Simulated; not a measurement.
Calculated with an electronic-structure code (gas phase, PBE0-D4/def2-TZVP geometries, no zero-point term in ΔE). CCSD(T)/CBS is the MP2 limit (def2-TZVPP, def2-QZVPP) plus CCSD(T) − MP2 in def2-TZVPP, frozen cores. DFT in def2-TZVPP. B3LYP here is the variant with VWN-RPA as its local correlation; programs differ in this. For Ge outer-core shells are correlated without core-valence functions, which leaves a few kJ/mol of doubt a bond. Scalar relativity is left out up to krypton. Each species was taken in one conformer, which may not be the lowest.

Consider the ligand exchange at the Si–N bond: `[SiH3]N[CH2][GeH3]` + `[SiH3]S[SiH2]S` → `[SiH3]S[SiH2]S[SiH3]` + `N[CH2][GeH3]`.

CCSD(T)/CBS gives -6.1 kcal/mol.

Another level gave -6.1 kcal/mol. Which?
A. MP2/def2-TZVPP
B. PBE-D4/def2-TZVPP
C. SCS-MP2/def2-TZVPP
D. B3LYP/def2-TZVPP

A. MP2/def2-TZVPP -6.1, SCS-MP2/def2-TZVPP -4.9, PBE-D4 -7.4, B3LYP -3.3 kcal/mol.

Largest T1 diagnostic among the species: 0.012.

In def2-TZVPP, CCSD(T) changes the Hartree–Fock value by −2.6 kcal/mol (the triples alone add −0.7 kcal/mol) and MP2 changes it by −3.5 kcal/mol. The D4 term adds −2.1 kcal/mol with B3LYP and −1.2 kcal/mol with PBE0; it sums over pairs of atoms, weighted by their polarisabilities, and B3LYP, whose exchange is more repulsive, gets the larger term.

CCSD(T)/CBS has its own doubt, a few kJ/mol and more with outer-core shells, so smaller differences from it don't rank the levels.

Wall-clock times of runs on species here (10 to 13 atoms): PBE-D4/def2-TZVPP single point (4 runs), 1.7 to 3.4 s each on 2 to 4 threads, plus one NVIDIA H100 GPU for one of the runs; PBE0-D4/def2-TZVP vibrational analysis (2 runs), 2 to 2.3 min each on 2 to 4 threads. They ran on various AMD EPYC, Arm Neoverse and Intel Xeon processors (where recorded). Some hosts and some GPUs were shared with other jobs. The program was a development build.
